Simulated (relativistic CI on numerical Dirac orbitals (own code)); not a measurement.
## Cn⁸⁸⁺: computed level list

These numbers are calculated, not measured: Dirac-Coulomb-Breit CI, orbitals from a KLI potential per configuration, a model potential for QED, unscaled Slater integrals (own radial code, finite nucleus).

CI space (outside the closed core [Ne]): 3s²3p⁶3d⁶, 3s²3p⁵3d⁷, 3s²3p⁴3d⁸, 3s3p⁶3d⁷, 3p⁶3d⁸, 3s²3p⁶3d⁵4s, 3s3p⁵3d⁸, 3s²3p⁶3d⁵4p, 3s²3p⁶3d⁵4d, 3s²3p⁴3d⁷4s, 3s²3p⁵3d⁶4s, 3s²3p⁶3d⁵4f, 3s²3p⁶3d⁴4s², 3s²3p⁶3d⁵5s, 3s²3p⁵3d⁵4s², 3s3p⁶3d⁶4s. Levels of other configurations are missing.

The lowest level is 3s²3p⁶3d⁶ ³F4, with 43 % of that term; Hund's rules for 3s²3p⁶3d⁶ give ⁵D with J = 4, of which the calculation keeps J, while another term leads.

```tsv
No.	Configuration	Term	J	E (eV)	%	Landé g	Lifetime (s)
1	3s²3p⁶3d⁶	³F	4	0.00	43	1.181	
2	3s²3p⁶3d⁶	³P	2	16.08	34	1.190	7.02e+00
3	3s²3p⁶3d⁶	³P	0	53.59	60		2.58e-02
4	3s²3p⁶3d⁶	⁵D	4	480.62	47	1.166	8.49e-10
5	3s²3p⁶3d⁶	⁵D	3	482.20	50	1.267	7.19e-10
6	3s²3p⁶3d⁶	³H	6	489.28	62	1.072	8.04e-06
7	3s²3p⁶3d⁶	³G	5	491.46	63	1.109	4.04e-09
8	3s²3p⁶3d⁶	⁵D	1	492.00	37	1.162	6.15e-10
9	3s²3p⁶3d⁶	³F	2	507.50	46	0.998	1.41e-09
10	3s²3p⁶3d⁶	³D	3	509.44	35	1.054	2.80e-09
11	3s²3p⁶3d⁶	³P	0	523.91	49		3.13e-07
12	3s²3p⁶3d⁶	¹G	4	534.16	52	1.033	1.29e-07
13	3s²3p⁶3d⁶	³F	3	538.18	60	1.037	3.94e-09
14	3s²3p⁶3d⁶	³P	1	539.63	77	1.290	1.72e-09
15	3s²3p⁶3d⁶	¹D	2	540.03	34	1.097	1.38e-08
16	3s²3p⁶3d⁶	⁵D	2	971.97	66	1.382	3.79e-10
17	3s²3p⁶3d⁶	⁵D	0	976.28	68		3.35e-10
18	3s²3p⁶3d⁶	³H	4	977.49	42	1.091	5.11e-10
19	3s²3p⁶3d⁶	³H	5	983.19	63	1.064	8.19e-10
20	3s²3p⁶3d⁶	⁵D	3	983.77	40	1.186	5.22e-10
21	3s²3p⁶3d⁶	¹I	6	985.44	62	1.033	1.53e-09
22	3s²3p⁶3d⁶	³F	3	998.55	42	0.977	7.35e-10
23	3s²3p⁶3d⁶	¹G	4	1000.90	47	1.012	1.13e-09
24	3s²3p⁶3d⁶	³D	1	1001.08	51	0.959	6.04e-10
25	3s²3p⁶3d⁶	³F	2	1006.21	35	1.031	9.68e-10
26	3s²3p⁶3d⁶	³F	2	1028.64	62	0.892	6.17e-10
27	3s²3p⁶3d⁶	³F	4	1036.54	63	1.139	1.04e-09
28	3s²3p⁵3d⁷	⁵G°	6	1049.14	53	1.214	1.12e-11
29	3s²3p⁶3d⁶	¹D	2	1065.56	68	1.031	1.31e-09
30	3s²3p⁵3d⁷	³G°	5	1066.92	46	1.195	4.86e-13
```

Energies count from the lowest computed level; ° marks odd parity; lifetimes are radiative, by E1, M1, E2, M2 decay to levels of this space only.

The mean weight of the leading LS term, summed over parents, in these 30 levels is 52 %, and that of the leading jj configuration (from the same eigenvectors) 100 %, so jj coupling describes them better and the LS labels are nominal.

At this charge energies of transitions that change n are usually good to better than 1 %, and those within a shell (Δn = 0) to a few per cent.

LS names give the leading component of a level, which can be under half, so a name can repeat, a term be missing and a line seem to break the LS rules.

The run behind this took 3.3 s (wall time) on one thread (processor not recorded).
